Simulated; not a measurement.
Start from `CB(Cl)O[SiH3]` and change one atom or group to get `COB(C)O[SiH3]`.

PBE0-D4/def2-TZVP geometries, multiplicity 1. Each molecule was computed in one conformer, which needn't be the lowest.

| property | `CB(Cl)O[SiH3]` |
| --- | --- |
| HOMO–LUMO gap (ωB97M-V/def2-TZVPP) / eV | 12.78 |
| HOMO–LUMO gap (B3LYP/def2-TZVPP) / eV | 8.24 |
| HOMO energy (PBE0/def2-TZVPP) / eV | -8.87 |
| size of the dipole moment (B3LYP/def2-TZVPP) / D | 0.85 |
| HOMO energy (ωB97M-V/def2-TZVPP) / eV | -11.15 |
| LUMO energy (PBE/def2-TZVPP) / eV | -1.17 |

Question: What does the change do to each property? (Estimate.)

Answer: Computed: 
```csv
property,`COB(C)O[SiH3]`,shift
HOMO–LUMO gap (ωB97M-V/def2-TZVPP) / eV,12.61,-0.17
HOMO–LUMO gap (B3LYP/def2-TZVPP) / eV,8.24,0.00
HOMO energy (PBE0/def2-TZVPP) / eV,-8.48,0.39
size of the dipole moment (B3LYP/def2-TZVPP) / D,0.69,-0.16
HOMO energy (ωB97M-V/def2-TZVPP) / eV,-10.85,0.30
LUMO energy (PBE/def2-TZVPP) / eV,-0.62,0.55
```

Dipoles are sizes alone; their direction can turn.

B3LYP here is the variant with VWN-RPA as its local correlation; programs differ in this.

Positive LUMOs are unbound, so they and the gaps depend on the basis.

Wall times of runs on species here (11 to 15 atoms): PBE0-D4/def2-TZVPP single point (2 runs), 3.8 to 17 s each on 2 to 4 threads, plus one NVIDIA H100 GPU for one of the runs; PBE0-D4/def2-TZVP vibrational analysis, 2.5 min on 4 threads. The processor was AMD EPYC 7R13 (where recorded). Some hosts and some GPUs were shared with other jobs. The program was a development build.
